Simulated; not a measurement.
Results of a calculation; reference values are marked as such.
Md IV, 98 electrons, occupied as [Hg] 5f12 6p5 6f1 (not the ground configuration).

Level of theory: scalar-relativistic Kohn-Sham, PBE, spin-polarised, spherical densities, point nucleus; open shells are filled with parallel spins first (spin-orbit coupling, left out, can overturn this in heavy ions) (a radial shooting solver on a logarithmic mesh with Libxc functionals).

Energy parts (eV):
| part | energy |
|---|---|
| total | -970102.12 |
| kinetic | 1199761.92 |
| electron-nucleus | -2506867.09 |
| Hartree | 352245.31 |
| exchange-correlation | -15242.26 |

Orbitals (lengths in bohr, moments of r in powers of bohr; r(90%) holds 90 % of the orbital's charge):
1s up: occ. 1; eigenvalue (eV) -146732.6; <r^4> 1.158e-07; r(90%) 0.0221
1s down: occ. 1; eigenvalue (eV) -146732.5; <r^4> 1.158e-07; r(90%) 0.0221
2s up: occ. 1; eigenvalue (eV) -28500.03; <r^4> 0.00001511; r(90%) 0.0776
2s down: occ. 1; eigenvalue (eV) -28500.00; <r^4> 0.00001511; r(90%) 0.0776
2p up: occ. 3; eigenvalue (eV) -22734.14; <r^4> 0.00001547; r(90%) 0.0779
2p down: occ. 3; eigenvalue (eV) -22734.09; <r^4> 0.00001547; r(90%) 0.0779
3s up: occ. 1; eigenvalue (eV) -7429.819; <r^4> 0.0005323; r(90%) 0.188
3s down: occ. 1; eigenvalue (eV) -7429.479; <r^4> 0.0005323; r(90%) 0.188
3p up: occ. 3; eigenvalue (eV) -5865.109; <r^4> 0.0006938; r(90%) 0.202
3p down: occ. 3; eigenvalue (eV) -5864.743; <r^4> 0.0006938; r(90%) 0.202
3d up: occ. 5; eigenvalue (eV) -4715.313; <r^4> 0.0005441; r(90%) 0.190
3d down: occ. 5; eigenvalue (eV) -4715.016; <r^4> 0.0005441; r(90%) 0.190
4s up: occ. 1; eigenvalue (eV) -2018.815; <r^4> 0.01028; r(90%) 0.392
4s down: occ. 1; eigenvalue (eV) -2018.570; <r^4> 0.01028; r(90%) 0.392
4p up: occ. 3; eigenvalue (eV) -1510.675; <r^4> 0.01517; r(90%) 0.433
4p down: occ. 3; eigenvalue (eV) -1510.465; <r^4> 0.01517; r(90%) 0.433
4d up: occ. 5; eigenvalue (eV) -1072.502; <r^4> 0.01860; r(90%) 0.457
4d down: occ. 5; eigenvalue (eV) -1072.267; <r^4> 0.01859; r(90%) 0.457
4f up: occ. 7; eigenvalue (eV) -632.2676; <r^4> 0.01867; r(90%) 0.459
4f down: occ. 7; eigenvalue (eV) -631.9201; <r^4> 0.01865; r(90%) 0.459
5s up: occ. 1; eigenvalue (eV) -495.3524; <r^4> 0.1655; r(90%) 0.782
5s down: occ. 1; eigenvalue (eV) -494.3408; <r^4> 0.1651; r(90%) 0.781
5p up: occ. 3; eigenvalue (eV) -332.2796; <r^4> 0.2853; r(90%) 0.897
5p down: occ. 3; eigenvalue (eV) -331.0385; <r^4> 0.2843; r(90%) 0.896
5d up: occ. 5; eigenvalue (eV) -181.5564; <r^4> 0.5430; r(90%) 1.06
5d down: occ. 5; eigenvalue (eV) -180.1175; <r^4> 0.5405; r(90%) 1.06
5f up: occ. 7; eigenvalue (eV) -44.2910; <r^4> 2.926; r(90%) 1.59
5f down: occ. 5; eigenvalue (eV) -42.6270; <r^4> 2.968; r(90%) 1.60
6s up: occ. 1; eigenvalue (eV) -100.4483; <r^4> 3.724; r(90%) 1.71
6s down: occ. 1; eigenvalue (eV) -98.6565; <r^4> 3.745; r(90%) 1.71
6p up: occ. 3; eigenvalue (eV) -61.4631; <r^4> 9.154; r(90%) 2.14
6p down: occ. 2; eigenvalue (eV) -59.8100; <r^4> 9.346; r(90%) 2.15
6d up: occ. 0; eigenvalue (eV) -29.0961; <r^4> 42.54; r(90%) 3.16
6d down: occ. 0; eigenvalue (eV) -27.8671; <r^4> 43.26; r(90%) 3.18
6f up: occ. 1; eigenvalue (eV) -11.9004; <r^4> 672.6; r(90%) 6.33
7s up: occ. 0; eigenvalue (eV) -28.9533; <r^4> 104.2; r(90%) 3.94
7s down: occ. 0; eigenvalue (eV) -27.9866; <r^4> 100.0; r(90%) 3.90

The highest occupied level is 6f up at -11.900 eV. The configuration is held as typed, so some empty levels lie below it. Spin moment in Bohr magnetons: 4.

Run time: the calculation behind this took 0.44 s of wall time on one thread (processor not recorded).
